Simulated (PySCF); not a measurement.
Isomers of C5H7FSSi, one GFN2-xTB conformer each. Single-point energies are computed at PBE0/pcSseg-1 (PySCF, gas phase, no added dispersion term), electronic only.

| SMILES | GFN2-xTB relative energy (kJ/mol) |
| --- | --- |
| C#C/C=C(\[SiH2]F)SC | 0.0 |
| C#CC/C(=C/F)S[SiH3] | 76.2 |
| CSC1=CC(F)=C[SiH2]1 | 45.5 |
| C#C[Si@@H]1[C@H](F)[C@@H]1SC | 295.7 |

Conformers: `[CH:1]#[C:2]/[CH:3]=[C:4](\[SiH2:5][F:6])[S:7][CH3:8]` with C3–C4–Si5–F6 -122°, C3–C4–S7–C8 162°; `[CH:1]#[C:2][CH2:3]/[C:4](=[CH:5]/[F:6])[S:7][SiH3:8]` with C2–C3–C4–C5 1°, C3–C4–S7–Si8 -177°; `[CH3:1][S:2][C:3]1=[CH:4][C:5]([F:6])=[CH:7][SiH2:8]1` with C1–S2–C3–C4 180°; `[CH:1]#[C:2][Si@@H:3]1[C@H:4]([F:5])[C@@H:6]1[S:7][CH3:8]` with C4–C6–S7–C8 68°.

**Question.** What does PBE0/pcSseg-1 give for the same structures?

**Answer.** 
```
                      SMILES  PBE0/pcSseg-1 E (Eh)  PBE0/pcSseg-1 (kJ/mol)  GFN2-xTB (kJ/mol)  point group
         CSC1=CC(F)=C[SiH2]1            -981.58116                     0.0               45.5           Cs
         C#C/C=C(\[SiH2]F)SC            -981.57896                     5.8                0.0           C1
         C#CC/C(=C/F)S[SiH3]            -981.52673                   142.9               76.2      near Cs
C#C[Si@@H]1[C@H](F)[C@@H]1SC            -981.49750                   219.7              295.7           C1
```

GFN2-xTB puts C#C/C=C(\[SiH2]F)SC lowest instead; measured from each level's own lowest isomer, the values differ by up to 76.0 kJ/mol (C#C[Si@@H]1[C@H](F)[C@@H]1SC: 295.7 against 219.7). As drawn, the lowest has a C=C bond outside aromatic rings, which the highest lacks; the highest has a three-membered ring and a C≡C bond, which the lowest lacks. Neighbours about 10 kJ/mol apart or less (CSC1=CC(F)=C[SiH2]1 and C#C/C=C(\[SiH2]F)SC) can change places with a better method, another conformer or zero-point energy.

**Question.** Which frontier levels, dipoles and rotational constants go with these structures?

**Answer.** 
| SMILES | HOMO (eV, PBE0/pcSseg-1) | LUMO (eV) | dipole (D) | A, B, C (MHz) |
| --- | --- | --- | --- | --- |
| CSC1=CC(F)=C[SiH2]1 | -5.97 | -1.58 | 2.98 | 2925, 898.2, 695.9 |
| C#C/C=C(\[SiH2]F)SC | -6.30 | -1.65 | 0.84 | 1923, 1030, 709.5 |
| C#CC/C(=C/F)S[SiH3] | -6.56 | 0.11 | 0.78 | 3106, 785.2, 634.2 |
| C#C[Si@@H]1[C@H](F)[C@@H]1SC | -6.24 | -0.75 | 1.50 | 2072, 1001, 888.2 |

**Question.** As an exercise, what shares would exp(−E/RT) give at 2000 K from these electronic energies alone (no entropy, no degeneracies)?

**Answer.** RT = 16.629 kJ/mol: CSC1=CC(F)=C[SiH2]1 58.6 %, C#C/C=C(\[SiH2]F)SC 41.4 %, C#CC/C(=C/F)S[SiH3] under 0.1 %, C#C[Si@@H]1[C@H](F)[C@@H]1SC under 0.1 %.

Time and hardware: 4 timed runs behind this (PBE0/pcSseg-1 NMR shielding; inputs of 15 atoms) took 24 s to 1.8 min of wall time each, on one thread of various Arm Neoverse and Intel Xeon processors (where recorded). Some hosts were shared with other jobs, which can slow a run.
